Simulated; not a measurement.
`B[SiH](C)CF` + `[CH3][GeH]([OH])[F]` → `[BH2][GeH]([CH3])[F]` + `C[SiH](O)CF`  (redistribution)

Calculated with an electronic-structure code (gas phase, PBE0-D4/def2-TZVP geometries, no zero-point term in ΔE). CBS: MP2 limit from def2 TZ/QZ plus the TZ coupled-cluster correction, frozen cores. DFT in def2-TZVPP. For Ge outer-core shells are correlated without core-valence functions, which leaves a few kJ/mol of doubt a bond. Scalar relativity is left out up to krypton. One conformer a species, not always the lowest.

```
             level  ΔE (eV)
           PBE0-D4    -0.58
           ωB97M-V    -0.64
            B2PLYP    -0.62
               PBE    -0.55
            r2SCAN    -0.60
SCS-MP2/def2-TZVPP    -0.61
      HF/CBS(def2)    -0.65
    CCSD/CBS(def2)    -0.65
```

Task: What does CCSD(T)/CBS give? (Estimate.)

Result: The calculation gave: -0.63 eV. The listed levels differ from it by 0.05, -0.01, 0.01, 0.08, 0.03, 0.02, -0.02, -0.02 eV.

Largest T1 diagnostic among the species: 0.011.

From PBE to PBE0 (25 % exact exchange), in def2-TZVPP and without D4, ΔE moves by −0.03 eV.

CCSD(T)/CBS has its own doubt, a few kJ/mol and more with outer-core shells, so smaller differences from it don't rank the levels.

Wall times of runs on species here (9 to 13 atoms): PBE0-D4/def2-TZVPP single point (4 runs), 2.2 to 3.6 s each; PBE0-D4/def2-TZVP vibrational analysis (3 runs), 86 s to 3.7 min each. They ran on 4 threads of Arm Neoverse V1 or Intel Xeon Platinum 8259CL (where recorded). Some hosts were shared with other jobs. The program was a development build.
